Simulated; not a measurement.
C2H8FNSi, SMILES `CC[SiH](N)F`. Total charge 0; spin multiplicity 1.

Z-matrix (Å, degrees):
```
C
C 1 1.527
H 1 1.093 2 111.4
H 1 1.092 2 111.3 3 -119.7
H 1 1.093 2 111.5 3 120.0
Si 2 1.859 1 113.9 3 60.0
H 2 1.095 1 110.8 3 -61.6
H 2 1.097 1 110.2 3 -178.4
F 6 1.611 2 106.7 1 51.6
N 6 1.701 2 110.2 1 175.2
H 6 1.484 2 114.1 1 -63.8
H 10 1.007 6 121.7 2 -44.0
H 10 1.007 6 121.3 2 164.6
```

Problem. List the harmonic frequencies (cm⁻¹, unscaled) at PBE0-D4/def2-TZVP. (An estimate is asked.)

Solution. The program gave: 69, 141, 189, 235, 275, 316, 352, 391, 646, 660, 760, 826, 866, 900, 932, 983, 986, 1051, 1259, 1272, 1409, 1440, 1496, 1500, 1585, 2229, 3037, 3047, 3081, 3114, 3127, 3612, 3705.

Problem. Is this a minimum?

Solution. Yes, all 33 modes are real.

Problem. Give the ideal-gas thermochemistry at 298.15 K and 1 bar (rigid rotor, harmonic oscillator; point group C1, symmetry number 1).

Solution. Zero-point energy 272.1 kJ/mol; H(298) − E = 294.7 kJ/mol; entropy 352.6 J/(mol·K), of which translation 165.4, rotation 111.5, vibration 75.7; G(298) − E = 189.5 kJ/mol. Modes under 100 cm⁻¹ are hindered rotations or soft bends, so the harmonic entropy is rough.

Problem. And at 400, 500, 600, 800 and 1000 K?

Solution. 
```json
{"T (K)": "400", "H − E (kJ/mol)": "308.1", "S (J/mol/K)": "391.2", "G − E (kJ/mol)": "151.6"}
{"T (K)": "500", "H − E (kJ/mol)": "323.7", "S (J/mol/K)": "425.9", "G − E (kJ/mol)": "110.8"}
{"T (K)": "600", "H − E (kJ/mol)": "341.2", "S (J/mol/K)": "457.7", "G − E (kJ/mol)": "66.6"}
{"T (K)": "800", "H − E (kJ/mol)": "380.6", "S (J/mol/K)": "514.2", "G − E (kJ/mol)": "-30.8"}
{"T (K)": "1000", "H − E (kJ/mol)": "424.7", "S (J/mol/K)": "563.3", "G − E (kJ/mol)": "-138.6"}
```

Problem. Rotational constants (cm⁻¹)?

Solution. 0.2022, 0.08989, 0.06905.

Wall-clock times of runs on this molecule (13 atoms): PBE0-D4/def2-TZVP relaxation, 30 s; PBE0-D4/def2-TZVP vibrational analysis, 3.1 min. They ran on 4 threads of Arm Neoverse V2. The hosts were shared, and the program was a development build.
